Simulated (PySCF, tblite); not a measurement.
Isomers of C5H7ClN2Si. All values are computed: GFN2-xTB (tblite) harmonic vibrations without scaling, gas phase. The method is semi-empirical: single wavenumbers can be off by several per cent or more. Modes of hydrogen on silicon can be 10 to 20 % off. One conformer each.

Electronic energies: PBE0/pcSseg-1 single points on the GFN2-xTB geometries (PySCF, gas phase).

```tsv
SMILES	electronic energy, lowest = 0 (kcal/mol)
ClC[SiH2]c1ccncn1	13.7
[SiH3]Nc1ccc(Cl)nc1	0.0
C=N[Si](Cl)(C#CC)N=C	13.6
ClC[SiH2]c1cnccn1	18.0
ClC[SiH2]c1ncccn1	13.6
C=Cc1c(Cl)ncn1[SiH3]	16.6
```

Question: How do GFN2-xTB zero-point energies change the relative energies?

Answer: 
```
              SMILES  ZPE (kcal/mol)  of it from modes above 1550 cm⁻¹  electronic (kcal/mol)  with ZPE, lowest = 0 (kcal/mol)  lowest mode (cm⁻¹)  rings
 [SiH3]Nc1ccc(Cl)nc1            66.9                              32.3                    0.0                              0.0                  53      1
   ClC[SiH2]c1ncccn1            67.4                              30.4                   13.6                             14.1                  11      1
C=N[Si](Cl)(C#CC)N=C            67.4                              38.0                   13.6                             14.1                  4i      0
   ClC[SiH2]c1ccncn1            67.6                              30.4                   13.7                             14.4                  23      1
C=Cc1c(Cl)ncn1[SiH3]            66.6                              30.1                   16.6                             16.4                  62      1
   ClC[SiH2]c1cnccn1            67.5                              30.4                   18.0                             18.6                  16      1
```

The zero-point energies span 1.0 kcal/mol, from `C=Cc1c(Cl)ncn1[SiH3]` to `ClC[SiH2]c1ccncn1`. Slightly imaginary modes are left out of the zero-point energy: `C=N[Si](Cl)(C#CC)N=C` 4.1i cm⁻¹. The order is unchanged, ties at the printed digit aside.

Question: And how do the electronic energies of GFN2-xTB itself compare?

Answer: `[SiH3]Nc1ccc(Cl)nc1` 0.0; `ClC[SiH2]c1ncccn1` 40.7; `C=N[Si](Cl)(C#CC)N=C` 60.0; `ClC[SiH2]c1ccncn1` 40.0; `C=Cc1c(Cl)ncn1[SiH3]` 7.8; `ClC[SiH2]c1cnccn1` 44.7 kcal/mol, lowest = 0. Against the energies above, taken from the same isomer `[SiH3]Nc1ccc(Cl)nc1`, the largest difference is 46.4 kcal/mol.

Wall-clock times with 16 atoms in the input: PBE0/pcSseg-1 NMR shielding in PySCF (6 runs), 35 to 79 s each. They ran on one thread of Arm Neoverse N1 or Arm Neoverse V1. The times give a sense of scale. The hosts were shared, so the times are rough.
